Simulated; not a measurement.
Reactions of `CO[Si](Cl)(OC)[Se]C`.

Program: an electronic-structure code. Geometries: PBE0-D4/def2-TZVP. ΔE: electronic, gas phase. CCSD(T)/CBS adds triple-zeta CCSD(T) − MP2 to the extrapolated MP2 energy (def2 sets, frozen cores). This one scheme is used for every species, atoms too. DFT in def2-TZVPP. Open shells (•) are unrestricted, without spin–orbit coupling. Spin–orbit coupling would lower the free atoms: a little for C, Cl, O, Si; clearly for Se. Bonds to As, Ga, Se are less sure, by a few kJ/mol each and by 10 to 20 or more in all where they break to atoms, as the def2 sets lack core-valence functions. Scalar relativity is left out up to krypton. Each species was taken in one conformer, which may not be the lowest.

```tsv
reaction	PBE0-D4 (kJ/mol)	CCSD/CBS(def2) (kJ/mol)	B2PLYP (kJ/mol)	CCSD(T)/CBS(def2) (kJ/mol)
`CO[Si](Cl)(OC)[Se]C` + `[F][GaH][F]` → `C[Se][Ga]([F])[F]` + `CO[SiH](Cl)OC`	-23	-28	-33	-25
`CO[Si](Cl)(OC)[Se]C` + `[SiH3][SeH]` → `C[Se][Se][SiH3]` + `CO[SiH](Cl)OC`	51	52	44	52
`CO[Si](Cl)(OC)[Se]C` + `[AsH3]` → `C[Se][AsH2]` + `CO[SiH](Cl)OC`	36	35	27	38
`CO[Si](Cl)(OC)[Se]C` → 3 C• + Cl• + 9 H• + 2 O• + Se• + Si•	6485	6398	6394	6499
`CO[Si](Cl)(OC)[Se]C` + `CCNC` → `CCN(C)[Si](Cl)(OC)OC` + `C[SeH]`	-2	-6	-6	-5
`CO[Si](Cl)(OC)[Se]C` + `CC[N](C)[GaH][CH3]` → `CCN(C)[Si](Cl)(OC)OC` + `[CH3][GaH][Se]C`	-70	-69	-69	-65
`CO[Si](Cl)(OC)[Se]C` + `CCN(C)BCl` → `C[Se]BCl` + `CCN(C)[Si](Cl)(OC)OC`	64	62	62	62
`CO[Si](Cl)(OC)[Se]C` + `OCF` → `C[Se]C(O)F` + `CO[SiH](Cl)OC`	118	116	109	117
`CO[Si](Cl)(OC)[Se]C` + `[CH3][GaH2]` → `[CH3][GaH][Se]C` + `CO[SiH](Cl)OC`	-46	-52	-56	-50
`CO[Si](Cl)(OC)[Se]C` + H₂S → `CO[Si](S)(Cl)OC` + `C[SeH]`	2	3	-2	5
```

Largest T1 diagnostic: 0.015, for `[F][GaH][F]`.

Wall-clock times of runs on species here (3 to 24 atoms): PBE0-D4/def2-TZVPP single point (20 runs), 0.25 to 20 s each on 2 to 6 threads, plus one NVIDIA H100 GPU for 6 of the runs; PBE0-D4/def2-TZVP vibrational analysis (13 runs), 2.9 s to 3.6 min each on 2 to 4 threads. They ran on various AMD EPYC, Arm Neoverse and Intel Xeon processors (where recorded). Some hosts and some GPUs were shared, and the program was a development build.
